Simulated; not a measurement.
Reactions of C2H4N2 (`NC#CN`).

Gas-phase electronic energies from the program, PBE0-D4/def2-TZVP geometries. CCSD(T)/CBS is the MP2 limit (def2-TZVPP, def2-QZVPP) plus CCSD(T) − MP2 in def2-TZVPP, frozen cores. This one scheme is used for every species, atoms too. DFT in def2-TZVPP. No spin–orbit coupling; open shells (•) take unrestricted orbitals. Spin–orbit coupling would lower the free atoms: a little for C. def2 core potentials past Kr. Bonds to Te are less sure, by a few kJ/mol each and by 10 to 20 or more in all where they break to atoms, as the def2 sets lack core-valence functions. One conformer a species, not always the lowest.

| reaction | revPBE-D4 (kJ/mol) |
| --- | --- |
| `NC#CN` + H₂O → `NC#CO` + NH₃ | 44 |
| `NC#CN` + SiH₄ → `NC#C[SiH3]` + NH₃ | -96 |
| `NC#CN` → 2 C• + 4 H• + 2 N• | 3150 |
| `NC#CN` + H₂Te → `NC#C[TeH]` + NH₃ | -41 |
| `NC#CN` + H–F → `NC#CF` + NH₃ | 90 |

(1) Give the CCSD(T)/CBS values in the same order. (An estimate is asked.)

Largest T1 diagnostic: 0.013, for `NC#C[SiH3]`.

## Answers

(1) Computed: 46, -115, 3094, -56, 91 kJ/mol.

Wall-clock times of runs on species here (2 to 9 atoms): PBE0-D4/def2-TZVPP single point (10 runs), 0.15 to 3 s each; PBE0-D4/def2-TZVP vibrational analysis (10 runs), 0.8 s to 2 min each. They ran on 2 threads of various AMD EPYC, Arm Neoverse and Intel Xeon processors (where recorded). Some hosts were shared, and the program was a development build.
